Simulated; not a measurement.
Values are calculated unless marked as measured or tabulated.
All-electron atom: the seaborgium ion Sg3+ in [Rn] 5f14 6d3.

Level of theory: Dirac Kohn-Sham, exchange-only PBE, spin-unpolarised, spherical densities, finite nucleus; open shells fill j = l - 1/2 first; Fermi nuclear charge, rms radius 5.97 fm (estimated from 0.836 A^(1/3) + 0.57 fm) (a radial shooting solver on a logarithmic mesh with Libxc functionals).

Energy parts (hartree):
| part | energy |
|---|---|
| total | -40737.0577 |
| kinetic | 54954.5749 |
| electron-nucleus | -109771.1200 |
| Hartree | 14700.7418 |
| exchange | -621.2543 |

Orbitals (lengths in bohr, moments of r in powers of bohr):
[
 {"orbital": "1s1/2", "occ.": "2", "eigenvalue (hartree)": "-6068.922", "<1/r>": "162.6"},
 {"orbital": "2s1/2", "occ.": "2", "eigenvalue (hartree)": "-1201.625", "<1/r>": "42.71"},
 {"orbital": "2p1/2", "occ.": "2", "eigenvalue (hartree)": "-1167.425", "<1/r>": "42.99"},
 {"orbital": "2p3/2", "occ.": "4", "eigenvalue (hartree)": "-874.4988", "<1/r>": "26.91"},
 {"orbital": "3s1/2", "occ.": "2", "eigenvalue (hartree)": "-317.2933", "<1/r>": "15.19"},
 {"orbital": "3p1/2", "occ.": "2", "eigenvalue (hartree)": "-300.9280", "<1/r>": "15.16"},
 {"orbital": "3p3/2", "occ.": "4", "eigenvalue (hartree)": "-231.0061", "<1/r>": "10.88"},
 {"orbital": "3d3/2", "occ.": "4", "eigenvalue (hartree)": "-205.3481", "<1/r>": "10.79"},
 {"orbital": "3d5/2", "occ.": "6", "eigenvalue (hartree)": "-192.6004", "<1/r>": "10.07"},
 {"orbital": "4s1/2", "occ.": "2", "eigenvalue (hartree)": "-88.16678", "<1/r>": "6.495"},
 {"orbital": "4p1/2", "occ.": "2", "eigenvalue (hartree)": "-80.33618", "<1/r>": "6.403"},
 {"orbital": "4p3/2", "occ.": "4", "eigenvalue (hartree)": "-60.86737", "<1/r>": "4.943"},
 {"orbital": "4d3/2", "occ.": "4", "eigenvalue (hartree)": "-48.60516", "<1/r>": "4.774"},
 {"orbital": "4d5/2", "occ.": "6", "eigenvalue (hartree)": "-45.28664", "<1/r>": "4.521"},
 {"orbital": "4f5/2", "occ.": "6", "eigenvalue (hartree)": "-29.14162", "<1/r>": "4.298"},
 {"orbital": "4f7/2", "occ.": "8", "eigenvalue (hartree)": "-28.18936", "<1/r>": "4.203"},
 {"orbital": "5s1/2", "occ.": "2", "eigenvalue (hartree)": "-22.07131", "<1/r>": "2.979"},
 {"orbital": "5p1/2", "occ.": "2", "eigenvalue (hartree)": "-18.69767", "<1/r>": "2.872"},
 {"orbital": "5p3/2", "occ.": "4", "eigenvalue (hartree)": "-13.38804", "<1/r>": "2.305"},
 {"orbital": "5d3/2", "occ.": "4", "eigenvalue (hartree)": "-8.46452", "<1/r>": "2.091"},
 {"orbital": "5d5/2", "occ.": "6", "eigenvalue (hartree)": "-7.69301", "<1/r>": "1.987"},
 {"orbital": "5f5/2", "occ.": "6", "eigenvalue (hartree)": "-2.09463", "<1/r>": "1.542"},
 {"orbital": "5f7/2", "occ.": "8", "eigenvalue (hartree)": "-1.95853", "<1/r>": "1.498"},
 {"orbital": "6s1/2", "occ.": "2", "eigenvalue (hartree)": "-4.24751", "<1/r>": "1.267"},
 {"orbital": "6p1/2", "occ.": "2", "eigenvalue (hartree)": "-3.15379", "<1/r>": "1.148"},
 {"orbital": "6p3/2", "occ.": "4", "eigenvalue (hartree)": "-2.22682", "<1/r>": "0.9060"},
 {"orbital": "6d3/2", "occ.": "3", "eigenvalue (hartree)": "-1.05622", "<1/r>": "0.6491"},
 {"orbital": "6d5/2", "occ.": "0", "eigenvalue (hartree)": "-0.99002", "<1/r>": "0.6102"},
 {"orbital": "7s1/2", "occ.": "0", "eigenvalue (hartree)": "-1.06025", "<1/r>": "0.4879"},
 {"orbital": "7p1/2", "occ.": "0", "eigenvalue (hartree)": "-0.82113", "<1/r>": "0.4188"},
 {"orbital": "7p3/2", "occ.": "0", "eigenvalue (hartree)": "-0.69251", "<1/r>": "0.3570"}
]

The highest occupied level is 6d3/2 at -28.741 eV. The configuration is held as typed, so some empty levels lie below it. Summed over all electrons, <r^2> = 51.56 bohr^2, which gives a Langevin (diamagnetic) susceptibility term of -40.8 x 10^-6 cm^3/mol.

Time and hardware: the run behind this took 0.33 s on one thread (processor not recorded).
